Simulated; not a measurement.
All-electron atom: Fr3+ in [Hg] 6p4 (the NIST ground configuration).

Calculated with a radial shooting solver on a logarithmic mesh with Libxc functionals: Dirac Kohn-Sham, SOGGA, spin-unpolarised, spherical densities, finite nucleus; open shells fill j = l - 1/2 first; Fermi nuclear charge, rms radius 5.6951 fm.

Energy parts (hartree):
total: -24309.4846
kinetic: 28937.5759
electron-nucleus: -61956.2258
Hartree: 9134.2143
exchange-correlation: -425.0491

Orbitals (lengths in bohr, moments of r in powers of bohr):
| orbital | occ. | eigenvalue (hartree) | <r> |
|---|---|---|---|
| 1s1/2 | 2 | -3715.167 | 0.01481 |
| 2s1/2 | 2 | -679.8638 | 0.06150 |
| 2p1/2 | 2 | -654.8970 | 0.05012 |
| 2p3/2 | 4 | -548.0573 | 0.05967 |
| 3s1/2 | 2 | -168.4248 | 0.1599 |
| 3p1/2 | 2 | -156.9858 | 0.1506 |
| 3p3/2 | 4 | -132.7457 | 0.1679 |
| 3d3/2 | 4 | -114.0696 | 0.1453 |
| 3d5/2 | 6 | -109.0159 | 0.1505 |
| 4s1/2 | 2 | -41.48662 | 0.3502 |
| 4p1/2 | 2 | -36.40682 | 0.3496 |
| 4p3/2 | 4 | -30.27128 | 0.3851 |
| 4d3/2 | 4 | -22.02443 | 0.3851 |
| 4d5/2 | 6 | -20.88247 | 0.3960 |
| 4f5/2 | 6 | -10.09785 | 0.3944 |
| 4f7/2 | 8 | -9.81777 | 0.4001 |
| 5s1/2 | 2 | -9.10665 | 0.7506 |
| 5p1/2 | 2 | -7.23658 | 0.7888 |
| 5p3/2 | 4 | -5.91787 | 0.8714 |
| 5d3/2 | 4 | -3.21027 | 1.013 |
| 5d5/2 | 6 | -3.02639 | 1.045 |
| 6s1/2 | 2 | -1.98479 | 1.713 |
| 6p1/2 | 2 | -1.48760 | 1.928 |
| 6p3/2 | 2 | -1.28552 | 2.138 |

The highest occupied level is 6p3/2 at -34.981 eV. Summed over all electrons, <r^2> = 49.47 bohr^2, which gives a Langevin (diamagnetic) susceptibility term of -39.2 x 10^-6 cm^3/mol. The electron density at the nucleus is 4.081e+06 e/bohr^3. For comparison, the ionisation energy in NIST's Atomic Spectra Database is 39 eV (theoretical). In exact Kohn-Sham theory the highest level is minus the ionisation energy, but local and semilocal functionals leave it too shallow, through self-interaction and a potential that decays too fast; potentials with the right tail come closer.

Beside tabulated values, note that spin-unpolarised runs miss the spin-polarisation part of the exchange energy of open shells.

The calculation behind this needed 0.18 s (wall time) on one thread (processor not recorded).
